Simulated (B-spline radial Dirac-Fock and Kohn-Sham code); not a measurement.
**Energy-loss ionisation edge P2 of Es**

System: atomic einsteinium, configuration [Rn] 5f11 7s2. Calculated with an atomic code on a B-spline grid, using the first Born approximation with generalised oscillator strengths from a Dirac-Hartree-Slater potential (longitudinal and transverse terms; continuum final states only, so no white lines or fine structure). The edge is taken at 39.46 eV (orbital energy of the model).

Input file task.json (cfg lists n, l and occupation; rrms is the nuclear radius in fm):

```json
{"items": [{
  "Z": 99,
  "q": 0,
  "cfg": [[1, 0, 2], [2, 0, 2], [2, 1, 6], [3, 0, 2], [3, 1, 6], [3, 2, 10], [4, 0, 2], [4, 1, 6], [4, 2, 10], [4, 3, 14], [5, 0, 2], [5, 1, 6], [5, 2, 10], [5, 3, 11], [6, 0, 2], [6, 1, 6], [7, 0, 2]],
  "A": 252,
  "rrms": 5.8505,
  "do": "eels",
  "beams": [[60, 10], [60, 50], [80, 5], [100, 50], [120, 5], [120, 10], [120, 20], [120, 50], [200, 10], [200, 20], [300, 10], [300, 20], [300, 50], [300, 100]]
}]}
```

Command: `python xray2_run.py task.json out`

Generalised oscillator strength df/dE of the whole subshell in 10⁻³ per eV, against momentum transfer:

```
q (1/a₀)  3 eV above  20 eV above  30 eV above  150 eV above
  0.0400        76.7         23.4         14.5         0.720
  0.0527        76.6         23.4         14.5         0.721
  0.0695        76.6         23.5         14.6         0.723
  0.0916        76.5         23.6         14.6         0.726
   0.121        76.3         23.7         14.7         0.731
   0.159        76.0         23.9         14.9         0.741
   0.210        75.4         24.3         15.3         0.757
   0.277        74.5         24.9         15.8         0.785
   0.365        72.7         25.8         16.8         0.834
   0.481        69.6         27.2         18.3         0.923
   0.634        63.9         28.8         20.5          1.08
   0.836        54.0         29.9         23.1          1.38
    1.10        39.2         28.0         24.7          1.95
    1.45        22.3         20.6         21.7          3.04
    1.91        9.63         10.3         12.8          5.01
    2.52        3.50         4.12         5.30          7.64
    3.33       0.774         1.19         1.64          7.81
    4.39      0.0270       0.0899        0.135          3.67
    5.78      0.0114       0.0286       0.0346         0.403
    7.62     0.00325      0.00689      0.00870        0.0651
    10.0     0.00102      0.00205      0.00257        0.0149
    13.2    2.71e-05     7.49e-05     0.000101       0.00202
    17.5    3.07e-05     5.35e-05     6.50e-05      0.000235
    23.0    9.04e-06     1.63e-05     2.00e-05      6.48e-05
    30.3    6.47e-07     2.81e-06     3.67e-06      1.17e-05
    40.0    3.43e-07     6.18e-07     7.56e-07      2.16e-06
```

As q goes to zero the values tend to the optical oscillator strength. At 150 eV above the edge the largest value on this grid is at q = 3.33 per a₀; a free electron at rest would take up the loss of 189 eV at q = 3.73 per a₀, where the Bethe ridge forms once the loss is well above the edge energy.
